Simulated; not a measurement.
Reactions of `C[S][Sn]([F])([S]C)[S]C`.

Gas-phase electronic energies from the program, PBE0-D4/def2-TZVP geometries. CCSD(T)/CBS is the MP2 limit (def2-TZVPP, def2-QZVPP) plus CCSD(T) − MP2 in def2-TZVPP, frozen cores. This one scheme is used for every species, atoms too. For atomizations the MP2-based limit and the directly extrapolated one differ by several kJ/mol either way, and by 10 to 25 for some Ge, Se and Sn compounds, so smaller differences from it don't rank the levels. No spin–orbit coupling; open shells (•) take unrestricted orbitals. Spin–orbit coupling would lower the free atoms: a little for C, F, S; strongly for Sn. def2 core potentials past Kr. For Sn outer-core shells are correlated without core-valence functions, so the limit isn't a true one: a few kJ/mol of doubt a bond, and 10 to 20 or more in all where bonds break to atoms. One conformer a species, not always the lowest.

(1) Order these by ΔE at CCSD(T)/CBS, lowest first. (Estimate.)
A. `C[S][Sn]([F])([S]C)[S]C` → `CSSC` + `C[S][Sn][F]`
B. `C[S][Sn]([F])([S]C)[S]C` + CH₃SH → `C[S][Sn]([S]C)([S]C)[S]C` + H–F
C. `C[S][Sn]([F])([S]C)[S]C` + HCl → `C[S][Sn]([Cl])([S]C)[S]C` + H–F
D. `C[S][Sn]([F])([S]C)[S]C` → 3 C• + F• + 9 H• + 3 S• + Sn•

Largest T1 diagnostic: 0.016, for `C[S][Sn][F]`.

## Answers

(1) C (-10.0 kcal/mol), B (-4.8 kcal/mol), A (+27.6 kcal/mol), D (+1437.3 kcal/mol).

Wall-clock times of runs on species here (2 to 21 atoms): CCSD(T)/def2-QZVPP single point (3 runs), 0.75 to 14 s each on 2 to 4 threads; CCSD(T)/def2-TZVPP single point (8 runs), 0.25 s to 4.4 min each on 2 to 4 threads, plus one NVIDIA H100 GPU for 3 of the runs. They ran on AMD EPYC 7R13 or Intel Xeon 6975P-C (where recorded). Some hosts and some GPUs were shared, so the times are rough. The program was a development build.
